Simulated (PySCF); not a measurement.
## How methods differ on the ionisation energy of Hs(76+)

Hs(76+) [Ar] 3d10 4s2 4p2 [4p1/2^2, M_J = 0] → Hs(77+) [Ar] 3d10 4s2 4p1 [4p1/2^1, M_J = 1/2], as a difference of total energies. Computed with PySCF 2.14 in an even-tempered Gaussian basis (15 s from 17 bohr⁻², ratio 2.8; 14 p from 22 bohr⁻², ratio 2.8; 8 d from 39 bohr⁻², ratio 2.8; 4 f from 88 bohr⁻², ratio 3), with the two-component X2C-1e Hamiltonian. Correlated levels: [Ne] frozen; the 60 highest virtual spinors dropped. "Screened" scales the spin-orbit matrix elements by Boettger's factors to mimic the two-electron term; Breit and QED terms are absent.

```csv
method,ionisation energy (eV)
GHF (spin-free),6259.1
GMP2 (spin-free),6260.2
GHF (screened spin-orbit),6820.7
GMP2 (screened spin-orbit),6822.2
```

Breit and QED terms and the two-electron picture change are absent.

The spin-free rows relax to the high-spin LS determinant and lack the spin-orbit shift.

The labels give the starting determinants; with spin-orbit coupling the two ends relaxed to ⟨J²⟩ = 0.00, ⟨L²⟩ = 1.55, ⟨S²⟩ = 1.55 and ⟨J²⟩ = 0.75, ⟨L²⟩ = 2.30, ⟨S²⟩ = 1.05.

For comparison: 6840 ± 110 eV (theoretical estimate listed by NIST; NIST Atomic Spectra Database, ionization energies).
